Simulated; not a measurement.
CH₈ClNSi₂, SMILES `C[SiH2][SiH](N)Cl`. Charge 0, multiplicity 1.

```xyz
13

C     0.4976    1.1725   -1.9070
Si    0.0911    1.0676   -0.0820
Si   -0.5068   -1.1074    0.5325
N    -0.4803   -1.2616    2.2313
Cl    0.8294   -2.3665   -0.4694
H     1.2934    0.4682   -2.1575
H    -0.3766    0.9250   -2.5130
H     0.8260    2.1788   -2.1757
H    -1.0161    1.9995    0.2744
H     1.2761    1.4427    0.7443
H    -1.8452   -1.5583    0.0776
H     0.2893   -0.8892    2.7641
H    -0.8781   -2.0714    2.6803
```

**Question.** What are the harmonic wavenumbers in cm⁻¹ at PBE0-D4/def2-TZVP (finite differences of forces, unscaled)? (Estimate.)

**Answer.** Computed: 41, 87, 139, 176, 194, 234, 297, 400, 425, 449, 519, 595, 666, 701, 736, 809, 868, 883, 889, 922, 939, 1277, 1450, 1452, 1584, 2191, 2203, 2226, 3055, 3140, 3145, 3597, 3692.

**Question.** Is this a minimum?

**Answer.** Yes, all 33 modes are real.

**Question.** Give the ideal-gas thermochemistry at 298.15 K and 1 bar (rigid rotor, harmonic oscillator; point group C1, symmetry number 1).

**Answer.** Zero-point energy 239.1 kJ/mol; H(298) − E = 265.7 kJ/mol; entropy 393.9 J/(mol·K), of which translation 169.1, rotation 119.4, vibration 105.4; G(298) − E = 148.2 kJ/mol. Modes under 100 cm⁻¹ are hindered rotations or soft bends, so the harmonic entropy is rough.

**Question.** And at 400, 500, 600, 800 and 1000 K?

**Answer.** 
```json
{"T (K)": "400", "H − E (kJ/mol)": "281.3", "S (J/mol/K)": "438.8", "G − E (kJ/mol)": "105.8"}
{"T (K)": "500", "H − E (kJ/mol)": "298.9", "S (J/mol/K)": "478.0", "G − E (kJ/mol)": "59.9"}
{"T (K)": "600", "H − E (kJ/mol)": "318.2", "S (J/mol/K)": "513.1", "G − E (kJ/mol)": "10.3"}
{"T (K)": "800", "H − E (kJ/mol)": "360.7", "S (J/mol/K)": "574.1", "G − E (kJ/mol)": "-98.6"}
{"T (K)": "1000", "H − E (kJ/mol)": "407.2", "S (J/mol/K)": "625.9", "G − E (kJ/mol)": "-218.7"}
```

**Question.** Rotational constants (cm⁻¹)?

**Answer.** 0.09362, 0.0546, 0.03729.

Wall-clock times of runs on this molecule (13 atoms): PBE0-D4/def2-TZVP relaxation, 45 s; PBE0-D4/def2-TZVP vibrational analysis, 3.4 min. They ran on 4 threads of AMD EPYC 7B13. The hosts were shared, and the program was a development build.
